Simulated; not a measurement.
All-electron atom: Lv in [Rn] 5f14 6d10 7s2 7p3 7d1 (a chosen configuration; the ground configuration is not known).

All-electron calculation, Dirac Kohn-Sham, BP86, spin-unpolarised, spherical densities, finite nucleus; open shells fill j = l - 1/2 first; Fermi nuclear charge, rms radius 6.12 fm (estimated from 0.836 A^(1/3) + 0.57 fm). Program: a radial shooting solver on a logarithmic mesh with Libxc functionals.

Energy parts (eV):
| part | energy |
|---|---|
| total | -1421617.85 |
| kinetic | 2120291.86 |
| electron-nucleus | -4020095.31 |
| Hartree | 498897.54 |
| exchange-correlation | -20711.94 |

Orbitals (lengths in bohr, moments of r in powers of bohr; r(90%) holds 90 % of the orbital's charge):
orbital  occ.  eigenvalue (eV)  r(90%)       <r>
1s1/2       2        -211000.4  0.0176  0.009154
2s1/2       2        -43655.87  0.0610   0.03748
2p1/2       2        -42731.27  0.0509   0.02864
2p3/2       4        -29409.12  0.0699   0.04280
3s1/2       2        -11804.24   0.149    0.1000
3p1/2       2        -11311.91   0.141   0.09191
3p3/2       4        -8070.584   0.176    0.1172
3d3/2       4        -7260.904   0.155   0.09963
3d5/2       6        -6734.359   0.164    0.1063
4s1/2       2        -3440.904   0.309    0.2148
4p1/2       2        -3190.434   0.305    0.2096
4p3/2       4        -2255.950   0.368    0.2552
4d3/2       4        -1858.767   0.363    0.2462
4d5/2       6        -1714.265   0.379    0.2579
4f5/2       6        -1194.663   0.360    0.2368
4f7/2       8        -1151.651   0.367    0.2423
5s1/2       2        -932.0825   0.595    0.4225
5p1/2       2        -816.5623   0.606    0.4271
5p3/2       4        -542.0113   0.728    0.5146
5d3/2       4        -371.8018   0.776    0.5396
5d5/2       6        -334.0092   0.811    0.5646
5f5/2       6        -130.8513   0.947    0.6346
5f7/2       8        -122.3233   0.969    0.6494
6s1/2       2        -190.9891    1.18    0.8446
6p1/2       2        -146.8324    1.26    0.8905
6p3/2       4         -84.1349    1.57     1.108
6d3/2       4         -31.7747    2.00     1.362
6d5/2       6         -26.2165    2.14     1.455
7s1/2       2         -23.7458    2.82     1.966
7p1/2       2         -13.1780    3.38     2.312
7p3/2       1          -6.3970    4.76     3.196
7d3/2       1          -0.7522    13.1     8.324
7d5/2       0          -0.6945    13.7     8.816

The highest occupied level is 7d3/2 at -0.752 eV. The electron density at the nucleus is 5.054e+07 e/bohr^3. The density falls to 0.001 e/bohr^3 at r = 4.62 bohr.

The run behind this took 0.26 s of wall time on one thread (processor not recorded).
